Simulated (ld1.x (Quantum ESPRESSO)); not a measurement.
# PBE PAW dataset for manganese, scalar-relativistic all-electron reference.

| Property | Result |
| --- | --- |
| Element | manganese (Mn) |
| Generator | ld1.x (Quantum ESPRESSO) 7.5 |
| Type | PAW |
| Functional | PBE |
| Relativity | scalar-relativistic |
| Frozen core | [Ar] |
| Valence charge | 7 |
| Reference configuration | 3d5 4s2 4p0 |
| Partial waves | 4s (bound): rcut 1.55, rcutus 2.00 bohr; 4s channel at -0.05 Ry: rcut 1.55, rcutus 2.00 bohr; 4p (bound, empty): rcut 1.90, rcutus 2.55 bohr; 4p channel at 0.65 Ry: rcut 1.90, rcutus 2.55 bohr; 3d (bound): rcut 2.15, rcutus 2.25 bohr; 3d channel at 0.25 Ry: rcut 2.15, rcutus 2.25 bohr |
| Local potential | all-electron potential smoothed inside 1.85 bohr (lloc = -1) |
| Core correction | a·sin(br)/r model core inside 1.60 bohr |
| Augmentation charge | PSQ, inside the norm-conserving radii |

All-electron outer shells of the reference configuration (PBE, scalar-relativistic, ld1.x):

| shell | level (eV) | outermost node (bohr) | outermost maximum (bohr) |
| --- | --- | --- | --- |
| 3s | -85.88 | 0.34 | 0.74 |
| 3p | -54.59 | 0.31 | 0.75 |
| 3d | -6.77 | – | 0.76 |
| 4s | -5.11 | 1.05 | 2.51 |
| 4p | -1.37 | 1.16 | 3.43 |

Task: Does this generation succeed?

Result: No. ld1.x (Quantum ESPRESSO) 7.5 stopped with "run_pseudo: Errors in PS-KS equation": the pseudo-atom solver did not find the valence states with the expected number of nodes, which is the usual sign of a ghost state. Before that it printed "Warning: n=1, l=0 expected 0 nodes, found 1".

Time and hardware: the run behind this lasted 0.47 s of wall time on one thread (processor not recorded).
